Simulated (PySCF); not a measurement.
HLiO, charge +1, doublet, geometry from GFN2-xTB (such geometries of metal compounds can be far from the true shape) (a state made from the parent by changing its charge; the spin is typed, not shown lowest).

Here is a job for PySCF.
```python
from pyscf import gto, scf

mol = gto.M(
    atom='''
Li   -0.00000000   -0.00000000   -1.42494255
O     0.00000000    0.00000000    0.36662930
H     0.00000000    0.00000000    1.34179325
''',
    basis='def2-svp',
    charge=1,
    spin=1,
    verbose=5,
)

mf = scf.UHF(mol)
mf.kernel()
```

Task: What total energy does HF/def2-SVP run with PySCF give?

Result: -82.600699 Ha

Task: What Mulliken (on the basis functions themselves) charges in atom order does HF/def2-SVP give?

Result: Li1 0.93, O2 -0.23, H3 0.30

Task: Give the <S^2> at the level HF/def2-SVP.

Result: 0.755

Task: Estimate the number of basis functions that HF/def2-SVP returns for this input.

Result: 28

These values belong to the state on which the SCF converged, which isn't shown to be the lowest.
